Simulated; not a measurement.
Reactions of `[SiH3][N]([SiH3])[AlH][Cl]`.

Calculated with an electronic-structure code (gas phase, PBE0-D4/def2-TZVP geometries, no zero-point term in ΔE). CCSD(T)/CBS is the MP2 limit (def2-TZVPP, def2-QZVPP) plus CCSD(T) − MP2 in def2-TZVPP, frozen cores. This one scheme is used for every species. DFT in def2-TZVPP. def2 core potentials past Kr. For In, Mg outer-core shells are correlated without core-valence functions, which leaves a few kJ/mol of doubt a bond. Scalar relativity is left out up to krypton. Each species was taken in one conformer, which may not be the lowest. Close contacts that the SMILES don't draw, and that count in the energies: H···Al 1.99 Å in `B[NH][AlH][Cl]`.

| reaction | CCSD(T)/CBS(def2) (kJ/mol) |
| --- | --- |
| `[SiH3][N]([SiH3])[AlH][Cl]` + `CCCCl` → `[CH3][AlH][N]([SiH3])[SiH3]` + `ClCCCl` | 189 |
| `[SiH3][N]([SiH3])[AlH][Cl]` + `C[O][Al]([OH])[OH]` → `C[O][Al]([OH])[O][SiH3]` + `[SiH3][NH][AlH][Cl]` | -51 |
| `[SiH3][N]([SiH3])[AlH][Cl]` + `[OH][Mg][N]([SiH3])[SiH3]` → `[SiH3][O][Mg][N]([SiH3])[SiH3]` + `[SiH3][NH][AlH][Cl]` | -68 |
| `[SiH3][N]([SiH3])[AlH][Cl]` + `CC(C)N` → `CC(C)[NH][AlH][Cl]` + `[SiH3]N[SiH3]` | ? |
| `[SiH3][N]([SiH3])[AlH][Cl]` + `BN` → `B[NH][AlH][Cl]` + `[SiH3]N[SiH3]` | ? |
| `[SiH3][N]([SiH3])[AlH][Cl]` + `[NH2][Zn][NH2]` → `[NH2][Zn][AlH][Cl]` + `NN([SiH3])[SiH3]` | 272 |
| `[SiH3][N]([SiH3])[AlH][Cl]` + NH₃ → `[NH2][AlH][N]([SiH3])[SiH3]` + HCl | 76 |
| `[SiH3][N]([SiH3])[AlH][Cl]` → `[SiH3][NH][AlH][Cl]` + `[SiH2]` | ? |
| `[SiH3][N]([SiH3])[AlH][Cl]` + `[OH][In]([F])[SH]` → `[F][In]([SH])[O][SiH3]` + `[SiH3][NH][AlH][Cl]` | -44 |
| `[SiH3][N]([SiH3])[AlH][Cl]` + `NC1O[SiH2]O1` → `[NH2][AlH][N]([SiH3])[SiH3]` + `ClC1O[SiH2]O1` | 98 |

(1) Fill in the missing values. (An estimate is asked.)

Largest T1 diagnostic: 0.016, for `[OH][In]([F])[SH]`.

Answers

(1) The program gave: `[SiH3][N]([SiH3])[AlH][Cl]` + `CC(C)N` → `CC(C)[NH][AlH][Cl]` + `[SiH3]N[SiH3]`: +11.6 kJ/mol; `[SiH3][N]([SiH3])[AlH][Cl]` + `BN` → `B[NH][AlH][Cl]` + `[SiH3]N[SiH3]`: +33.7 kJ/mol; `[SiH3][N]([SiH3])[AlH][Cl]` → `[SiH3][NH][AlH][Cl]` + `[SiH2]`: +292.3 kJ/mol.

Wall-clock times of runs on species here (2 to 15 atoms): PBE0-D4/def2-TZVPP single point (25 runs), 0.2 to 9.5 s each on 2 to 4 threads, plus one NVIDIA H100 GPU for 5 of the runs; PBE0-D4/def2-TZVP vibrational analysis (19 runs), 0.9 s to 4.4 min each on 2 to 4 threads, plus one NVIDIA H100 GPU for 3 of the runs. They ran on various AMD EPYC, Arm Neoverse and Intel Xeon processors (where recorded). Some hosts and some GPUs were shared with other jobs. The program was a development build.
